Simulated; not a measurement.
All-electron atom: Es2+ in [Rn] 5f11 (the NIST ground configuration).

All-electron calculation, scalar-relativistic Kohn-Sham, PBE, spin-polarised, spherical densities, point nucleus; open shells are filled with parallel spins first (spin-orbit coupling, left out, can overturn this in heavy ions); hard spherical wall at 2 bohr. Program: a radial shooting solver on a logarithmic mesh with Libxc functionals.

Energy parts (eV):
total: -920264.55
kinetic: 1126203.91
electron-nucleus: -2374071.53
Hartree: 342412.78
exchange-correlation: -14809.71

Orbitals (lengths in bohr, moments of r in powers of bohr):
orbital,occ.,eigenvalue (eV),<1/r>
1s up,1,-139330.0,142.0
1s down,1,-139330.0,142.0
2s up,1,-26774.65,33.45
2s down,1,-26774.63,33.45
2p up,3,-21556.13,26.56
2p down,3,-21556.12,26.56
3s up,1,-6881.780,12.21
3s down,1,-6881.341,12.21
3p up,3,-5459.503,10.31
3p down,3,-5459.033,10.31
3d up,5,-4374.416,9.472
3d down,5,-4374.045,9.473
4s up,1,-1795.353,5.345
4s down,1,-1795.071,5.344
4p up,3,-1333.226,4.589
4p down,3,-1332.998,4.589
4d up,5,-920.1508,4.139
4d down,5,-919.8959,4.139
4f up,7,-499.4412,3.799
4f down,7,-499.0255,3.799
5s up,1,-383.5926,2.450
5s down,1,-382.2879,2.454
5p up,3,-238.0784,2.069
5p down,3,-236.4001,2.072
5d up,5,-100.2983,1.717
5d down,5,-98.3693,1.719
5f up,7,25.9898,1.284
5f down,4,27.9471,1.283
6s up,1,-30.3275,1.143
6s down,1,-28.6437,1.140
6p up,3,15.6965,1.069
6p down,3,17.1462,1.067
6d up,0,74.1320,1.086
6d down,0,75.4028,1.085
7s up,0,159.3511,1.224
7s down,0,160.7142,1.224
7p up,0,219.9430,1.247
7p down,0,221.3150,1.247

The highest occupied level is 5f down at 27.947 eV. The pressure on the wall is 19100 GPa. Spin moment in Bohr magnetons: 3. The density falls to 0.001 e/bohr^3 at r = 1.97 bohr. Summed over all electrons, <r^2> = 38.87 bohr^2, which gives a Langevin (diamagnetic) susceptibility term of -30.8 x 10^-6 cm^3/mol.

Cost: the run behind this took 0.29 s of wall time on one thread (processor not recorded).
